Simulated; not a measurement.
The numbers below are computed, except where a source is named.
Species: Am III. Configuration: [Hg] 5f7 6p5.75 6f0.25 (fractional occupations, a model configuration).

Code: a radial shooting solver on a logarithmic mesh with Libxc functionals. Model: scalar-relativistic Kohn-Sham, r2SCAN, spin-polarised, spherical densities, finite nucleus; open shells are filled with parallel spins first (spin-orbit coupling, left out, can overturn this in heavy ions); meta-GGA in the generalised Kohn-Sham scheme; Fermi nuclear charge, rms radius 5.9048 fm.

Energy parts (eV):
part                       energy
total                  -826383.57
kinetic                 984054.99
electron-nucleus      -2101787.92
Hartree                 304969.45
exchange-correlation    -13620.09

Orbitals (lengths in bohr, moments of r in powers of bohr):
\begin{tabular}{lrrr}
orbital & occ. & eigenvalue (eV) & <r^2> \\ \hline
1s up & 1 & -125552.8 & 0.0002390 \\
1s down & 1 & -125552.8 & 0.0002390 \\
2s up & 1 & -23816.99 & 0.003553 \\
2s down & 1 & -23817.00 & 0.003552 \\
2p up & 3 & -19570.14 & 0.003232 \\
2p down & 3 & -19570.13 & 0.003232 \\
3s up & 1 & -6101.674 & 0.02273 \\
3s down & 1 & -6100.609 & 0.02273 \\
3p up & 3 & -4927.828 & 0.02469 \\
3p down & 3 & -4926.712 & 0.02469 \\
3d up & 5 & -3954.013 & 0.02065 \\
3d down & 5 & -3953.167 & 0.02064 \\
4s up & 1 & -1602.520 & 0.1041 \\
4s down & 1 & -1602.011 & 0.1042 \\
4p up & 3 & -1218.169 & 0.1224 \\
4p down & 3 & -1217.841 & 0.1224 \\
4d up & 5 & -846.0378 & 0.1332 \\
4d down & 5 & -845.6307 & 0.1332 \\
4f up & 7 & -458.8443 & 0.1302 \\
4f down & 7 & -457.9627 & 0.1300 \\
5s up & 1 & -373.1280 & 0.4428 \\
5s down & 1 & -370.0905 & 0.4391 \\
5p up & 3 & -253.5602 & 0.5646 \\
5p down & 3 & -249.2759 & 0.5590 \\
5d up & 5 & -130.4043 & 0.7771 \\
5d down & 5 & -125.0260 & 0.7705 \\
5f up & 7 & -19.4229 & 2.017 \\
5f down & 0 & -14.0073 & 2.294 \\
6s up & 1 & -69.0228 & 2.137 \\
6s down & 1 & -64.1558 & 2.227 \\
6p up & 3 & -40.0961 & 3.253 \\
6p down & 2.75 & -36.6334 & 3.441 \\
6d up & 0 & -14.6121 & 7.891 \\
6d down & 0 & -12.2518 & 8.505 \\
6f up & 0.25 & -4.9196 & 56.32 \\
7s up & 0 & -15.4084 & 13.03 \\
7s down & 0 & -13.2939 & 13.84 \\
\end{tabular}

The highest occupied level is 6f up at -4.920 eV. The configuration is held as typed, so some empty levels lie below it. The electron density at the nucleus is 8.749e+06 e/bohr^3 (large components only).

The calculation behind this took 0.25 s of wall time on one thread (processor not recorded).
